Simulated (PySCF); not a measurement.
OSn, charge -1, doublet, at a GFN2-xTB geometry (such geometries of metal compounds can be far from the true shape) (a state made from the parent by changing its charge; the spin is typed, not shown lowest) (core potentials on Sn).

Here is a job for PySCF.
```python
from pyscf import gto, scf, dft, solvent

mol = gto.Mole()
mol.atom = '''
    Sn   -0.00000000   -0.00000000   -0.26680010
    O     0.00000000    0.00000000    1.66750065
'''
mol.basis = 'def2-svp'
mol.ecp = {'Sn': 'def2-svp'}
mol.charge = -1
mol.spin = 1
mol.verbose = 4
mol.build()

mf = dft.UKS(mol)
mf.xc = 'b3lyp'
mf = mf.PCM()
mf.with_solvent.method = 'IEF-PCM'
mf.with_solvent.eps = 32.613
mf.kernel()
```

Task: What Mulliken (on the basis functions themselves) charges in atom order does B3LYP/def2-SVP, IEF-PCM(methanol) (PySCF) give?

Result: Sn1 -0.25, O2 -0.75

Task: What is the computed nuclear repulsion energy (B3LYP/def2-SVP, IEF-PCM(methanol))?

Result: 48.1493 Eh

Task: Give the HOMO energy at the level B3LYP/def2-SVP, IEF-PCM(methanol).

Result: -2.57 eV

Task: Give the number of basis functions at the level B3LYP/def2-SVP, IEF-PCM(methanol).

Result: 40

Task: Predict the total energy from B3LYP/def2-SVP, IEF-PCM(methanol).

Result: -289.6160 Eh

These values belong to the state on which the SCF converged, which isn't shown to be the lowest.
